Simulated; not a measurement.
## Abstraction of H: C2H6OSi + CH5GeO2 → C2H5OSi + CH6GeO2

Species: C2H6OSi `C=C[SiH2]O`, singlet; CH5GeO2 `C[O][GeH][OH]`, doublet; C2H5OSi `C=C[SiH]O`, doublet; CH6GeO2 `C[O][GeH2][OH]`, singlet. A radical takes H: the energy is the difference in strength between the Si–H bond broken and the Ge–H bond made.

Shapes, held fixed at every level: PBE0-D4/def2-TZVP. Flexible molecules stand in one conformer, not always the lowest. Programs: an electronic-structure code. The zero-point and thermal change to 298 K, harmonic and unscaled (PBE0-D4/def2-TZVP), is -1.2 kJ/mol.

```
               level                    kind  ΔH(298 K) (kJ/mol)  less CCSD(T)/def2-TZVPP core time (sum over the molecules)
        MP2/def2-SVP     perturbation theory               +45.7                    +13.0                                  –
r2SCAN-D4/def2-TZVPP                meta-GGA               +33.2                     +0.5                               66 s
 B3LYP-D4/def2-TZVPP           global hybrid               +41.3                     +8.6                               58 s
 BHLYP-D4/def2-TZVPP           global hybrid               +37.1                     +4.4                               47 s
  PBE0-D4/def2-TZVPP           global hybrid               +32.5                     -0.2                               43 s
  wB97M-V/def2-TZVPP  range-separated hybrid               +46.6                    +13.9                            2.4 min
    CCSD(T)/def2-SVP   coupled cluster or CI               +30.8                     -1.9                            1.7 min
  CCSD(T)/def2-TZVPP   coupled cluster or CI               +32.7                      0.0                             36 min
```

The highest level, CCSD(T)/def2-TZVPP, gives ΔH(298 K) = +32.7 kJ/mol; the levels span +30.8 to +46.6. The column of differences is taken from that level and isn't an error. No measured value is set beside it here. Spin contamination: C2H5OSi (⟨S²⟩ up to 0.87). Open shells run unrestricted. Relativity is left out for Ge. Outer-core shells of Ge are correlated, in sets that cover them unevenly. Core time is wall time times threads, on shared x86 and Arm servers, and rough.

Run times: 32 timed runs behind this (inputs of 9 to 10 atoms) took 1.5 s to 4 min of wall time each (median 5.8 s), on 2 to 4 threads of Arm Neoverse V2 or Intel Xeon 6975P-C (where recorded). For example: PBE0-D4/def2-TZVPP single point (4 runs), 1.5 to 5.5 s each; BHLYP-D4/def2-TZVPP single point (4 runs), 1.6 to 6 s each; r2SCAN-D4/def2-TZVPP single point (4 runs), 2.3 to 10 s each; CCSD(T)/def2-SVP single point (4 runs), 3.7 to 9.5 s each; PBE0-D4/def2-TZVP vibrational analysis (4 runs), 67 s to 4 min each; CCSD(T)/def2-TZVPP single point (4 runs), 37 s to 2.8 min each. This isn't a like-for-like benchmark. Some hosts were shared with other jobs. The program was a development build.
